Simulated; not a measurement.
Isolated molecules relaxed with PBE0-D4/def2-TZVP; ΔE leaves out vibrations. CBS: MP2 limit from def2 TZ/QZ plus the TZ coupled-cluster correction, frozen cores. This one scheme is used for every species. Functionals use def2-TZVPP. B3LYP here is the variant with VWN-RPA as its local correlation; programs differ in this. HSE06 is defined as in plane-wave codes. One conformer a species, not always the lowest.

`[AlH2][S]BS` + `BC` → `BCBS` + `[AlH2][SH]`  (formal exchange of groups at a B–S bond)

```json
{"level": "LDA (SPW92)", "ΔE (kJ/mol)": "40.8", "difference from CCSD(T)/CBS": "0.4"}
{"level": "PBE-D4", "ΔE (kJ/mol)": "43.4", "difference from CCSD(T)/CBS": "3.0"}
{"level": "revPBE-D4", "ΔE (kJ/mol)": "43.6", "difference from CCSD(T)/CBS": "3.2"}
{"level": "BLYP-D4", "ΔE (kJ/mol)": "43.1", "difference from CCSD(T)/CBS": "2.7"}
{"level": "r2SCAN-D4", "ΔE (kJ/mol)": "41.4", "difference from CCSD(T)/CBS": "1.0"}
{"level": "B97M-V", "ΔE (kJ/mol)": "41.4", "difference from CCSD(T)/CBS": "1.0"}
{"level": "PBE0-D4", "ΔE (kJ/mol)": "42.6", "difference from CCSD(T)/CBS": "2.2"}
{"level": "B3LYP-D4", "ΔE (kJ/mol)": "42.5", "difference from CCSD(T)/CBS": "2.1"}
{"level": "r2SCANh-D4", "ΔE (kJ/mol)": "41.4", "difference from CCSD(T)/CBS": "1.0"}
{"level": "r2SCAN0-D4", "ΔE (kJ/mol)": "41.2", "difference from CCSD(T)/CBS": "0.8"}
{"level": "HSE06-D4", "ΔE (kJ/mol)": "42.8", "difference from CCSD(T)/CBS": "2.4"}
{"level": "BHLYP-D4", "ΔE (kJ/mol)": "42.7", "difference from CCSD(T)/CBS": "2.3"}
{"level": "ωB97X-V", "ΔE (kJ/mol)": "38.0", "difference from CCSD(T)/CBS": "-2.4"}
{"level": "ωB97M-V", "ΔE (kJ/mol)": "36.7", "difference from CCSD(T)/CBS": "-3.7"}
{"level": "B2PLYP", "ΔE (kJ/mol)": "40.5", "difference from CCSD(T)/CBS": "0.1"}
{"level": "PBE-QIDH", "ΔE (kJ/mol)": "41.9", "difference from CCSD(T)/CBS": "1.5"}
{"level": "revPBE", "ΔE (kJ/mol)": "40.3", "difference from CCSD(T)/CBS": "-0.1"}
{"level": "BLYP", "ΔE (kJ/mol)": "38.6", "difference from CCSD(T)/CBS": "-1.8"}
{"level": "r2SCAN", "ΔE (kJ/mol)": "41.1", "difference from CCSD(T)/CBS": "0.7"}
{"level": "B3LYP", "ΔE (kJ/mol)": "38.6", "difference from CCSD(T)/CBS": "-1.8"}
{"level": "r2SCANh", "ΔE (kJ/mol)": "41.0", "difference from CCSD(T)/CBS": "0.6"}
{"level": "r2SCAN0", "ΔE (kJ/mol)": "40.7", "difference from CCSD(T)/CBS": "0.3"}
{"level": "HSE06", "ΔE (kJ/mol)": "40.9", "difference from CCSD(T)/CBS": "0.5"}
{"level": "BHLYP", "ΔE (kJ/mol)": "38.0", "difference from CCSD(T)/CBS": "-2.4"}
{"level": "CAM-B3LYP", "ΔE (kJ/mol)": "36.1", "difference from CCSD(T)/CBS": "-4.3"}
{"level": "LC-ωPBE", "ΔE (kJ/mol)": "36.4", "difference from CCSD(T)/CBS": "-4.0"}
{"level": "RPA@PBE/def2-TZVPP", "ΔE (kJ/mol)": "35.0", "difference from CCSD(T)/CBS": "-5.4"}
{"level": "HF/def2-SVP", "ΔE (kJ/mol)": "36.7", "difference from CCSD(T)/CBS": "-3.7"}
{"level": "CCSD/def2-SVP", "ΔE (kJ/mol)": "36.0", "difference from CCSD(T)/CBS": "-4.4"}
{"level": "CCSD(T)/def2-SVP", "ΔE (kJ/mol)": "37.0", "difference from CCSD(T)/CBS": "-3.4"}
{"level": "HF/def2-TZVPP", "ΔE (kJ/mol)": "35.3", "difference from CCSD(T)/CBS": "-5.1"}
{"level": "MP2/def2-TZVPP", "ΔE (kJ/mol)": "43.0", "difference from CCSD(T)/CBS": "2.6"}
{"level": "CCSD/def2-TZVPP", "ΔE (kJ/mol)": "36.3", "difference from CCSD(T)/CBS": "-4.1"}
{"level": "CCSD(T)/def2-TZVPP", "ΔE (kJ/mol)": "38.5", "difference from CCSD(T)/CBS": "-1.9"}
{"level": "HF/def2-QZVPP", "ΔE (kJ/mol)": "34.8", "difference from CCSD(T)/CBS": "-5.6"}
{"level": "MP2/def2-QZVPP", "ΔE (kJ/mol)": "43.9", "difference from CCSD(T)/CBS": "3.5"}
{"level": "SCS-MP2/def2-QZVPP", "ΔE (kJ/mol)": "41.5", "difference from CCSD(T)/CBS": "1.1"}
{"level": "HF/CBS(def2)", "ΔE (kJ/mol)": "34.8", "difference from CCSD(T)/CBS": "-5.6"}
{"level": "MP2/CBS(def2)", "ΔE (kJ/mol)": "44.9", "difference from CCSD(T)/CBS": "4.5"}
{"level": "CCSD/CBS(def2)", "ΔE (kJ/mol)": "38.2", "difference from CCSD(T)/CBS": "-2.2"}
{"level": "CCSD(T)/CBS", "ΔE (kJ/mol)": "40.4", "difference from CCSD(T)/CBS": "0"}
```

Largest T1 diagnostic among the species: 0.014.

Leaving LDA and LC-ωPBE aside and taking each functional with its dispersion term where it has one, the values spread over 6.9 kJ/mol, from ωB97M-V to revPBE-D4. The D4 term adds +3.9 kJ/mol with B3LYP and +1.9 kJ/mol with PBE0; it sums over pairs of atoms, weighted by their polarisabilities, and B3LYP, whose exchange is more repulsive, gets the larger term.

CCSD(T)/CBS has its own doubt, a few kJ/mol and more with outer-core shells, so smaller differences from it don't rank the levels.

Wall times of runs on species here (5 to 10 atoms): CCSD(T)/def2-SVP single point (4 runs), 0.5 to 13 s each; BLYP-D4/def2-TZVPP single point (4 runs), 1.4 to 9.6 s each; B3LYP-D4/def2-TZVPP single point (4 runs), 2.3 to 13 s each; r2SCANh-D4/def2-TZVPP single point (4 runs), 2.1 to 12 s each; PBE0-D4/def2-TZVP relaxation (4 runs), 9 s to 5.3 min each; PBE0-D4/def2-TZVP vibrational analysis (4 runs), 32 s to 5.5 min each. They ran on 2 threads of Arm Neoverse V1 or Intel Xeon at 2.5 GHz (where recorded). Some hosts were shared, so the times are rough. The program was a development build.
